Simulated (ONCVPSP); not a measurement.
## Pseudopotential generation for Co (Z = 27): ONCV, PBEsol, scalar-relativistic.

ONCVPSP 4.0.1 was run on this input:

```
# ATOM AND REFERENCE CONFIGURATION
# atsym  z   nc   nv     iexc    psfile
  Co 27.00    3    5  -116133      upf
#
#   n    l    f
    1    0    2.00
    2    0    2.00
    2    1    6.00
    3    0    2.00
    3    1    6.00
    3    2    7.00
    4    0    1.75
    4    1    0.25
#
# PSEUDOPOTENTIAL AND OPTIMIZATION
# lmax
    2
#
#   l,   rc,      ep,       ncon, nbas, qcut
    0    1.25    0.00    4    7   11.90
    1    1.55    0.00    3    7    8.90
    2    1.45    0.00    3    8   11.80
#
# LOCAL POTENTIAL
# lloc, lpopt,  rc(5),   dvloc0
    4    4    1.00   -1.00
#
# VANDERBILT-KLEINMAN-BYLANDER PROJECTORs
# l, nproj, debl
    0    2    1.60
    1    2    1.40
    2    2    2.50
#
# MODEL CORE CHARGE
# icmod, fcfact, rcfact
    0    0.00    0.00
#
# LOG DERIVATIVE ANALYSIS
# epsh1, epsh2, depsh
   -5.00    5.00    0.04
#
# OUTPUT GRID
# rlmax, drl
    6.00    0.01
#
# TEST CONFIGURATIONS
# ncnf
    4
# nvcnf
#   n    l    f
    5
    3    0    2.00
    3    1    6.00
    3    2    7.00
    4    0    2.00
    4    1    0.00
#
    5
    3    0    2.00
    3    1    6.00
    3    2    7.00
    4    0    1.00
    4    1    0.00
#
    5
    3    0    2.00
    3    1    6.00
    3    2    7.00
    4    0    0.00
    4    1    0.00
#
    5
    3    0    2.00
    3    1    6.00
    3    2    6.00
    4    0    0.00
    4    1    0.00
#
```

Command:

```bash
oncvpsp.x < Co.dat > Co.out
```

Output (shortened: citation, most of the input echo, consistency checks and plot data are left out):

```
ONCVPSP  (Optimized Norm-Conservinng Vanderbilt PSeudopotential)
scalar-relativistic version 4.0.1

#   n    l    f        energy (Ha)
    1    0    2.00    -2.7878228E+02
    2    0    2.00    -3.3020989E+01
    2    1    6.00    -2.8294322E+01
    3    0    2.00    -3.7717565E+00
    3    1    6.00    -2.4257879E+00
    3    2    7.00    -3.2024468E-01
    4    0    1.75    -2.1343466E-01
    4    1    0.25    -5.4914418E-02

Reference configufation results
  iterations    34
  all-electron total energy (Ha)   -1.39186270D+03

Begin loop to  construct optimized pseudo wave functions
and semi-local pseudopoentials for all angular momenta

Calculating optimized projector #   1

 for l=   0

    Fraction of norm inside rc  0.933310
    Optimizing pswf for qcut=  11.89 a_B^-1,  ecut=  70.65 Ha
    Residual kinetic energy error=  1.22D-07 Ha

    Energy error per electron        Cutoff
         Ha          eV             Ha
         0.01000     0.27211       31.48
         0.00100     0.02721       42.08
         0.00010     0.00272       50.68
         0.00001     0.00027       57.61

Calculating optimized projector #   2

 for l=   0

    Fraction of norm inside rc  0.036653
    Optimizing pswf for qcut=  11.89 a_B^-1,  ecut=  70.65 Ha
    Residual kinetic energy error=  2.76D-08 Ha

    Energy error per electron        Cutoff
         Ha          eV             Ha
         0.01000     0.27211       18.79
         0.00100     0.02721       35.06
         0.00010     0.00272       46.11
         0.00001     0.00027       54.89

Calculating optimized projector #   1

 for l=   1

    Fraction of norm inside rc  0.967313
    Optimizing pswf for qcut=   8.91 a_B^-1,  ecut=  39.68 Ha
    Residual kinetic energy error=  1.19D-06 Ha

    Energy error per electron        Cutoff
         Ha          eV             Ha
         0.01000     0.27211       23.41
         0.00100     0.02721       28.70
         0.00010     0.00272       33.06
         0.00001     0.00027       36.44

Calculating optimized projector #   2

 for l=   1

    Fraction of norm inside rc  0.023691
    Optimizing pswf for qcut=   8.91 a_B^-1,  ecut=  39.68 Ha
    Residual kinetic energy error=  2.03D-07 Ha

    Energy error per electron        Cutoff
         Ha          eV             Ha
         0.01000     0.27211       14.96
         0.00100     0.02721       22.38
         0.00010     0.00272       28.49
         0.00001     0.00027       33.37

   Wellstate for l =  2  n =  5
     eigenvalue =   2.1798
     asymptotic potential =   2.6798
     half-point radius =  3.3831

Calculating optimized projector #   1

 for l=   2

    Fraction of norm inside rc  0.792822
    Optimizing pswf for qcut=  11.79 a_B^-1,  ecut=  69.53 Ha
    Residual kinetic energy error=  2.94D-07 Ha

    Energy error per electron        Cutoff
         Ha          eV             Ha
         0.01000     0.27211       41.89
         0.00100     0.02721       50.07
         0.00010     0.00272       56.72
         0.00001     0.00027       61.72

Calculating optimized projector #   2

 for l=   2

    Fraction of norm inside rc  0.096344
    Optimizing pswf for qcut=  11.79 a_B^-1,  ecut=  69.53 Ha
    Residual kinetic energy error=  6.59D-07 Ha

    Energy error per electron        Cutoff
         Ha          eV             Ha
         0.01000     0.27211       41.18
         0.00100     0.02721       50.63
         0.00010     0.00272       58.00
         0.00001     0.00027       63.42

Construct Vanderbilt / Kleinmman-Bylander projectors

B matrix Hermiticity error, ll=   0
   1   2    3.6202E-04

  Orthonormal projector coefficients  1.2407E+01  1.5811E+00

B matrix Hermiticity error, ll=   1
   1   2    1.3408E-04

  Orthonormal projector coefficients -9.2732E-01 -4.1837E-01

B matrix Hermiticity error, ll=   2
   1   2   -2.2793E-04

  Orthonormal projector coefficients -8.4555E+00 -2.1145E+00

Pseudoatom total energy -142.234360

Diagnostic tests using Vanderbilt-Kleinman-Bylander pseudopotentials
  1 or more projectors used as specified by nproj input data

   l    rcore       rmatch      e in        delta e   norm test  slope test

   0   1.2509859   1.2889685  -3.7717565   0.0000090   1.0001864   1.0001776
   0   1.2509859   1.2889685  -0.2134347   0.0000067   1.0000560   1.0000431

   1   1.5515998   1.5987097  -2.4257879  -0.0000109   1.0001906   1.0001810
   1   1.5515998   1.5987097  -0.0549144   0.0000019   1.0000315   1.0000309

   2   1.4527869   1.4968967  -0.3202447  -0.0000103   1.0000930   1.0000923
   2   1.4527869   1.4968967   2.1797553   0.0000019   1.0002011   1.0002011

 Testing for bound ghosts
   n   l    E NL Schr. Eq   E Basis Diag.   E Cutoff

   1   0       -3.771747       -3.771744    121.33
   2   0       -0.213428       -0.040570    121.33

   2   1       -2.425799       -2.425789     93.24
   3   1       -0.054913        0.086391     93.24

   3   2       -0.320255       -0.317866    163.33

 Testing for highly-localized positive-energy ghosts
       l    <radius>/rc     E Basis Diag.   E Cutoff

Test configuration 0

   n   l     f        eae           eps        diff
   1   0  2.0000 -278.78228018
   2   0  2.0000  -33.02098887
   2   1  6.0000  -28.29432226
   3   0  2.0000   -3.77175645   -3.77174743    9.02D-06
   3   1  6.0000   -2.42578793   -2.42579887   -1.09D-05
   3   2  7.0000   -0.32024468   -0.32025501   -1.03D-05
   4   0  1.7500   -0.21343466   -0.21342796    6.70D-06
   4   1  0.2500   -0.05491442   -0.05491253    1.88D-06

    Total energies and differences
      AE_ref= -1.39186270D+03  AE_tst= -1.39186270D+03  dif=  0.00D+00
      PS_ref= -1.42234360D+02  PS_tst= -1.42234360D+02  dif= -1.71D-13
      PSP excitation error=  1.71D-13

Test configuration 1

   n   l     f        eae           eps        diff
   1   0  2.0000 -278.76397181
   2   0  2.0000  -33.00363803
   2   1  6.0000  -28.27691133
   3   0  2.0000   -3.75348965   -3.75348183    7.82D-06
   3   1  6.0000   -2.40746673   -2.40744760    1.91D-05
   3   2  7.0000   -0.30244096   -0.30239342    4.75D-05
   4   0  2.0000   -0.20173199   -0.20173765   -5.66D-06

    Total energies and differences
      AE_ref= -1.39186270D+03  AE_tst= -1.39190198D+03  dif= -3.93D-02
      PS_ref= -1.42234360D+02  PS_tst= -1.42273646D+02  dif= -3.93D-02
      PSP excitation error=  3.89D-06

Test configuration 2

   n   l     f        eae           eps        diff
   1   0  2.0000 -279.09026526
   2   0  2.0000  -33.32272460
   2   1  6.0000  -28.59660549
   3   0  2.0000   -4.07783580   -4.07781577    2.00D-05
   3   1  6.0000   -2.73232393   -2.73244762   -1.24D-04
   3   2  7.0000   -0.62431928   -0.62464374   -3.24D-04
   4   0  1.0000   -0.46887389   -0.46876885    1.05D-04

    Total energies and differences
      AE_ref= -1.39186270D+03  AE_tst= -1.39156955D+03  dif=  2.93D-01
      PS_ref= -1.42234360D+02  PS_tst= -1.41941222D+02  dif=  2.93D-01
      PSP excitation error=  1.14D-05

Test configuration 3

psatom: WARNING lschvkbb convergence error n,l,iter=   3   1   4
ea(ii),et,emin,emax -5.943705E-02 -6.538076E-02 -6.538076E-02 -6.538076E-02
run_config: WARNING for fully non-local PS atom, stg. 1
 WARNING no output for configuration 4

Test configuration 4

psatom: WARNING lschvkbb convergence error n,l,iter=   3   1   3
ea(ii),et,emin,emax -5.491253E-02 -6.040379E-02 -6.040379E-02 -6.040379E-02
run_config: WARNING for fully non-local PS atom, stg. 1
 WARNING no output for configuration 5
```

The run took about 7.5 s on one core of a shared server CPU.
